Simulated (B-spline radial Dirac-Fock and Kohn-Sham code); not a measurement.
**Scattering functions of Bh⁸³⁺**

System: bohrium as Bh⁸³⁺, configuration [Ar] 3d6 (predicted ground configuration).

Calculated with an atomic code on a B-spline grid, using Dirac-Fock orbitals of the configuration average with a finite nucleus. f₀ is the Fourier transform of the spherical electron density, S the Waller-Hartree incoherent function, and s = sin θ/λ.

```csv
s (Å⁻¹),f₀,S
0,24.000,0.000
0.05,23.996,0.004
0.1,23.983,0.016
0.15,23.963,0.035
0.2,23.933,0.062
0.25,23.896,0.097
0.3,23.851,0.139
0.35,23.797,0.189
0.4,23.736,0.246
0.45,23.666,0.311
0.5,23.589,0.383
0.6,23.411,0.547
0.7,23.203,0.738
0.8,22.967,0.954
0.9,22.703,1.193
1,22.414,1.455
1.1,22.100,1.736
1.2,21.763,2.035
1.4,21.030,2.678
1.6,20.229,3.370
1.8,19.375,4.093
2,18.484,4.834
2.5,16.196,6.687
3,13.979,8.438
3.5,11.986,10.016
4,10.297,11.407
5,7.873,13.675
6,6.459,15.405
```

f₀ starts at the number of electrons, 24, and has fallen to half at s ≈ 3.50 Å⁻¹. The sum of ⟨r²⟩ over the electrons is 0.2260 bohr².
